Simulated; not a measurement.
Energy difference R1 + R2 → P1, each structure at its B3LYP-D3(BJ)/def2-TZVP stationary point, reached from a drawn start (curvature not checked).
P1, CH8O4Si (SMILES C[Si](O)(O)O.O) (charge 0, multiplicity 1, Z-matrix in Å and degrees):
```
Si
O 1 1.6270
H 2 0.9749 1 116.83
O 1 1.6457 2 112.74 3 -108.30
H 4 0.9609 1 117.39 2 33.98
O 1 1.6752 2 104.95 3 10.59
H 6 0.9608 1 116.55 2 -159.87
C 1 1.8480 2 112.11 3 131.73
H 8 1.0910 1 110.71 2 -63.01
H 8 1.0914 9 108.23 1 -121.07
H 8 1.0918 9 108.39 10 -116.69
O 3 1.8896 2 154.31 1 -7.42
H 12 0.9624 3 118.61 2 -108.09
H 12 0.9737 13 106.36 3 -94.73
```
R1, CH6O3Si (SMILES C[Si](O)(O)O) (charge 0, multiplicity 1):
```xyz
11

C      1.23232    -0.33715    -0.86314
Si    -0.24360     0.06667     0.17066
O     -1.61336    -0.47660    -0.56816
O     -0.35643     1.69823     0.37684
O     -0.10928    -0.65268     1.64773
H      1.09842     0.02348    -1.88452
H      2.13018     0.12783    -0.45226
H      1.39367    -1.41592    -0.90078
H     -2.17587    -1.06521    -0.05953
H     -1.18293     2.11181     0.11717
H     -0.17313    -0.08047     2.41589
```
R2: H2O (SMILES O), charge 0, multiplicity 1.

P less R. No zero-point or thermal terms. One arrangement of each flexible species, with no search for the lowest. No counterpoise correction.

Cores are frozen in the correlated methods.

Codes used: unnamed code (Gaussian orbitals). Each number belongs to the level named beside it.

Total energies in hartree:

| structure | PBE/def2-TZVPPD | B3LYP/def2-TZVPPD | CCSD(T)/aug-cc-pV(D+d)Z |
|---|---|---|---|
| P1 | -633.143601 | -633.703504 | -632.314190 |
| R1 | -556.745522 | -557.221463 | -556.024158 |
| R2 | -76.383563 | -76.469448 | -76.273844 |

**Question.** Work out the reaction energy at each level in kcal/mol (1 hartree = 627.50947 kcal/mol), and say how far PBE/def2-TZVPPD lies from CCSD(T)/aug-cc-pV(D+d)Z.

**Answer.** 
- PBE/def2-TZVPPD: (-633.143601) − (-556.745522) − (-76.383563) = -0.014516 hartree = -9.11 kcal/mol
- B3LYP/def2-TZVPPD: (-633.703504) − (-557.221463) − (-76.469448) = -0.012593 hartree = -7.90 kcal/mol
- CCSD(T)/aug-cc-pV(D+d)Z: (-632.314190) − (-556.024158) − (-76.273844) = -0.016188 hartree = -10.16 kcal/mol
PBE/def2-TZVPPD less CCSD(T)/aug-cc-pV(D+d)Z: 1.05 kcal/mol. CCSD(T)/aug-cc-pV(D+d)Z is the level counted from, the highest shown, and no exact or measured value.

The program is a code for electronic structure.
